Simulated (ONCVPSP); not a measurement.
# Mo (Z = 42): ONCV pseudisation with PBE, fully relativistic reference atom.

* Element: Mo
* Generator: ONCVPSP 4.0.1
* Type: optimised norm-conserving Vanderbilt (ONCV)
* Functional: PBE
* Relativity: fully relativistic
* Frozen core: [Ar] 3d10
* Valence charge: 14
* Reference configuration: 4s2 4p6 4d3 (charge +3)
* Partial waves: 4s: rc 1.25 bohr, ncon 3, nbas 7, qcut 4.7 1/bohr, 1 projector; 4p: rc 1.45 bohr, ncon 4, nbas 7, qcut 8.4 1/bohr, 2 projectors, debl 0.9 Ha; 4d: rc 2.35 bohr, ncon 4, nbas 9, qcut 6.7 1/bohr, 2 projectors, debl 3.2 Ha; f scattering state at 0.16 Ha: rc 2.50 bohr, ncon 4, nbas 8, qcut 3.9 1/bohr, 2 projectors, debl 1.5 Ha
* Local potential: polynomial inside 0.90 bohr (lpopt 5, dvloc0 2 Ha)
* Core correction: none

Open shells are filled in proportion to 2j + 1.

In the p channel the program set the typed energies aside and used -2.542, 0.250 Ha (j = l + 1/2; the other j can differ). In the f channel the program set the typed energies aside and used 0.050, 1.550 Ha (j = l + 1/2; the other j can differ).

All-electron outer shells of the reference configuration (PBE, scalar-relativistic, ld1.x):

| shell | level (eV) | outermost node (bohr) | outermost maximum (bohr) |
| --- | --- | --- | --- |
| 4s | -96.30 | 0.51 | 0.99 |
| 4p | -70.02 | 0.52 | 1.06 |
| 4d | -32.91 | 0.53 | 1.32 |

Results:

* Ghost test: ghosts flagged at negative energy: s at -75.9 eV (a further GHOST(-) flag falls on a real empty level of the atom); GHOST(+) flagged for f7/2 at 35.3 eV; a true bound ghost makes a file unfit for plane-wave use
* Configuration tests: 2 of 4 tests not solved or not reliable

Generation and tests took about 5.7 s on one core of a shared server CPU.
